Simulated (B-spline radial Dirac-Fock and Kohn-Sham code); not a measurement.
## Sg: eigenvalues, ΔSCF and the reference

System: the free seaborgium atom, configuration [Rn] 5f14 6d4 7s1 7p1 (an excited configuration).

The density-functional columns are spherical, spin-unpolarised Dirac-Kohn-Sham results without Breit or QED terms: −ε is minus the orbital energy of the initial state and ΔSCF the difference of two total energies. The reference in the last column comes from ΔSCF Dirac-Fock with Breit, self-energy and vacuum polarisation, finite nucleus, configuration average. All numbers are from an atomic code on a B-spline grid, in eV; a selection of levels is shown. For the 1s level of heavy atoms much of the gap between ΔSCF and the reference is the Breit and QED part, -1228.7 eV here; for other levels the error of the functional can be larger.

```
level    LDA −ε  LDA ΔSCF  Dirac-Fock
    K  165001.3  165993.3    164743.8
   L1   32651.8   32845.1     32826.3
   L2   31730.5   31992.7     31794.0
   L3   23768.3   23947.2     23924.9
   M1    8604.1    8660.3      8735.9
   M2    8161.6    8223.9      8259.5
   M3    6261.2    6310.0      6367.6
   M4    5563.7    5624.1      5643.4
   M5    5217.0    5273.3      5301.8
   N1    2372.9    2395.7      2453.0
   N2    2161.0    2184.3      2227.4
   N3    1631.6    1651.2      1696.6
   N4    1298.6    1318.8      1347.1
   N5    1208.4    1227.7      1256.5
   N6     769.5     790.6       795.4
   N7     743.6     764.3       770.1
   O1     576.8     587.5       609.8
   O2     485.3     495.9       511.9
   O3     340.1     349.4       369.8
   O4     206.4     215.2       225.8
   O5     185.3     193.9       204.8
   O6     33.21     40.53       38.41
   O7     29.50     36.69       34.80
   P2     62.26     68.15       68.68
   P3     37.08     42.24       42.60
 P4,5      5.52      9.43        7.83
   Q1      8.35     11.60       10.07
 Q2,3      2.39      4.64        3.79
```

Values without a named source are computed, but for edge energies of neutral atoms, which are taken from tables.
